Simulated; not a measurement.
Reaction (formal exchange of groups at the Se–Si bond): `[SeH][SiH]([SeH])[SeH]` + `FC1O[SiH2]1` → `FC1([SeH])O[SiH2]1` + `[SeH][SiH2][SeH]`

Program: an electronic-structure code. Geometries: PBE0-D4/def2-TZVP. ΔE: electronic, gas phase. CCSD(T)/CBS is the MP2 limit (def2-TZVPP, def2-QZVPP) plus CCSD(T) − MP2 in def2-TZVPP, frozen cores. DFT in def2-TZVPP. B3LYP here is the variant with VWN-RPA as its local correlation; programs differ in this. For Se outer-core shells are correlated without core-valence functions, which leaves a few kJ/mol of doubt a bond. Scalar relativity is left out up to krypton. Each species was taken in one conformer, which may not be the lowest.

```
                 species  B3LYP-D4 energy (Eh)
`[SeH][SiH]([SeH])[SeH]`           -7496.80137
           `FC1O[SiH2]1`            -504.57235
    `FC1([SeH])O[SiH2]1`           -2906.16108
      `[SeH][SiH2][SeH]`           -5095.17262
```

Task: Work out ΔE.

Result: ΔE = (-2906.16108) + (-5095.17262) − (-7496.80137) − (-504.57235) = 0.04002 Eh = +1.09 eV. CCSD(T)/CBS gives +1.13 eV.

Largest T1 diagnostic among the species: 0.015.

From PBE to PBE0 (25 % exact exchange), in def2-TZVPP and without D4, ΔE moves by +0.06 eV. The D4 term adds +0.04 eV with B3LYP and +0.02 eV with PBE0; it sums over pairs of atoms, weighted by their polarisabilities, and B3LYP, whose exchange is more repulsive, gets the larger term.

Wall times of runs on species here (7 to 8 atoms): PBE0-D4/def2-TZVPP single point (4 runs), 2.1 to 8 s each; PBE0-D4/def2-TZVP vibrational analysis (2 runs), 67 to 78 s each. They ran on 2 to 4 threads of various AMD EPYC and Arm Neoverse processors. The hosts were shared, so the times are rough. The program was a development build.
